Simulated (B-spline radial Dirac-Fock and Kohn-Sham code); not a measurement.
The computed values come from a radial atomic solver: Dirac-Fock densities.

**Question.** This computed X-ray form factor belongs to an atom or ion in its tabulated ground configuration. Which?

```tsv
sin θ/λ (Å⁻¹)	f₀
0.05	67.785
0.2	64.724
0.25	63.023
0.3	61.070
0.5	51.921
1.2	27.216
1.4	23.202
1.8	17.845
4	7.649
```

**Answer.** Rn¹⁸⁺, with 68 electrons in [Xe] 4f14. f₀ tends to the number of electrons as s goes to zero, which the first rows give only roughly, and the rate of fall reflects the nuclear charge, 86.

**Question.** This computed X-ray form factor belongs to an atom or ion in its tabulated ground configuration. Which?

| sin θ/λ (Å⁻¹) | f₀ |
| --- | --- |
| 0.2 | 7.909 |
| 0.25 | 7.859 |
| 0.4 | 7.645 |
| 0.5 | 7.455 |
| 0.6 | 7.232 |
| 0.8 | 6.706 |
| 1 | 6.109 |
| 1.2 | 5.482 |
| 3 | 1.857 |

**Answer.** Cu²¹⁺, with 8 electrons in [He] 2s2 2p4. f₀ tends to the number of electrons as s goes to zero, which the first rows give only roughly, and the rate of fall reflects the nuclear charge, 29.

**Question.** This computed X-ray form factor belongs to an atom or ion in its tabulated ground configuration. Which?

```
sin θ/λ (Å⁻¹)      f₀
         0.09  38.514
          0.4  31.273
         0.51  27.963
         0.65  24.153
         0.84  20.153
         1.08  16.685
         2.28   7.068
         3.76   4.286
         4.83   3.117
```

**Answer.** Xe¹⁵⁺, with 39 electrons in [Kr] 4d3. f₀ tends to the number of electrons as s goes to zero, which the first rows give only roughly, and the rate of fall reflects the nuclear charge, 54.
